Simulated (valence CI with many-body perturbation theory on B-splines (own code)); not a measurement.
## Valence orbitals of Bk92+

Computed by valence CI with perturbative core correlation (CI+MBPT): three valence electrons over a frozen Dirac-Fock core [He], radial functions for each j: 11 s, 11 p, 10 d, 8 f, 5 g, 2 h, with the one-electron correlation potential Σ1 (screened to all orders), the two-electron term Σ2, the three-electron term Σ3, Breit, model QED; selected single and double excitations, second order for the rest, scaled by the run's own slope (own B-spline code, finite nucleus).

The last digits are not significant, and no measured levels were compared; by estimate large intervals hold to a few tenths of a per cent, small ones and those within an open d or f shell to about a per cent.

These are the spectroscopic orbitals of the CI (the correlating ones are not listed), shaped by the core and the other valence electrons. h is the expectation value of the core's Dirac-Fock operator, without the valence repulsion; Σ1 is computed up to l = 3 at one energy for each symmetry, that of its lowest orbital but kept below the first core excitation, so for empty shells it is not the orbital's own correlation shift; Breit and QED include the response of the core.

```
Orbital  h (hartree)  Σ1 (cm⁻¹)  Breit (cm⁻¹)  QED (cm⁻¹)  ⟨r⟩ (bohr)
  2s1/2      -1380.2      -1994        337596      470378     0.05043
  3s1/2      -586.93       -537         91376      134395      0.1210
  4s1/2      -319.89       -213         35248       54276      0.2241
  5s1/2      -200.33       -105         17346       26960      0.3595
  6s1/2      -136.98      -59.5          9770       15260      0.5271
  7s1/2      -99.473      -36.8          6034        9453      0.7268
  2p1/2      -1368.7      -7048        693518       71520     0.04027
  3p1/2      -583.87      -1716        176932       15425      0.1114
  4p1/2      -318.68       -668         66507        5938      0.2149
  5p1/2      -199.74       -327         32484        2899      0.3506
  6p1/2      -136.64       -184         18228        1627      0.5186
  7p1/2      -99.266       -113         11235        1004      0.7187
  2p3/2      -1166.6      -2538        163737       83269     0.05037
  3p3/2      -523.59       -636         48344       22288      0.1260
  4p3/2      -293.62       -253         27924        9058      0.2345
  5p3/2      -187.09       -126         14116        4543      0.3753
  6p3/2       -129.4      -71.5          8093        2594      0.5484
  7p3/2      -94.752      -44.5          5065        1620      0.7533
  3d3/2      -522.75       -278          5799         883      0.1053
  4d3/2      -293.26       -125          3241         838      0.2140
  5d3/2      -186.91      -65.4          1487         521      0.3550
  6d3/2       -129.3      -38.2           900         328      0.5284
  7d3/2      -94.686      -24.2           581         216      0.7337
  3d5/2      -508.15       -200          1729        6748      0.1099
  4d5/2      -287.03      -88.6           979        3250      0.2197
  5d5/2      -183.71      -46.3           459        1746      0.3619
  6d5/2      -127.45      -27.0           280        1033      0.5365
  7d5/2      -93.526      -17.1           181         659      0.7431
  4f5/2      -286.99      -19.5          33.5        -708      0.1879
  5f5/2      -183.69      -11.3          28.0        -329      0.3303
  6f5/2      -127.44       -7.0          15.5        -179      0.5050
  7f5/2      -93.519       -4.5          10.9        -108      0.7118
  4f7/2      -284.06      -17.1          10.3         721      0.1910
  5f7/2      -182.18       -9.8           8.7         402      0.3338
  6f7/2      -126.57       -6.0           4.5         243      0.5091
  7f7/2      -92.968       -3.9           3.2         157      0.7164
  5g7/2      -182.18                      0.1        -243      0.2909
  6g7/2      -126.56                      0.1        -140      0.4662
  7g7/2      -92.966                      0.1       -87.9      0.6737
  5g9/2      -181.29                      0.0         194      0.2932
  6g9/2      -126.05                      0.0         114      0.4688
  7g9/2      -92.642                      0.0        72.5      0.6766
  6h9/2      -126.05                                           0.4150
 6h11/2      -125.71                                           0.4169
```

Among the shells of the start configuration 2s2 2p1, Σ1 is largest in size for 2p1/2, where it is 0.0023 % of h.

Lowest root of each symmetry, sizes in configuration state functions:

```tsv
J	Parity	Roots	Reference	Variational	Second order	Change by selected CI (cm⁻¹)	Change by second order (cm⁻¹)
1/2	even	28	82	15091	7437	-28821	0
3/2	even	33	120	25428	22199	-15847	0
5/2	even	27	121	27817	34455	-17852	-1
7/2	even	13	89	21819	29476	-7714	-6
9/2	even	6	60	13555	20410	-11792	-5
11/2	even	1	26	3512	6638	-7724	0
13/2	even	1	10	4264	5564	-10565	-1
1/2	odd	27	80	14834	9030	-25724	0
3/2	odd	35	122	25280	22410	-19114	0
5/2	odd	25	116	26529	34899	-18944	-1
7/2	odd	15	92	22772	32644	-13316	-3
9/2	odd	5	55	11434	17591	-7586	-5
11/2	odd	2	29	5596	11394	-10609	-2
```

Time and hardware: the calculation behind this took 1.8 min of wall time on one thread of Intel Xeon Platinum 8259CL (Skylake/Cascade Lake). The host was shared with other jobs.
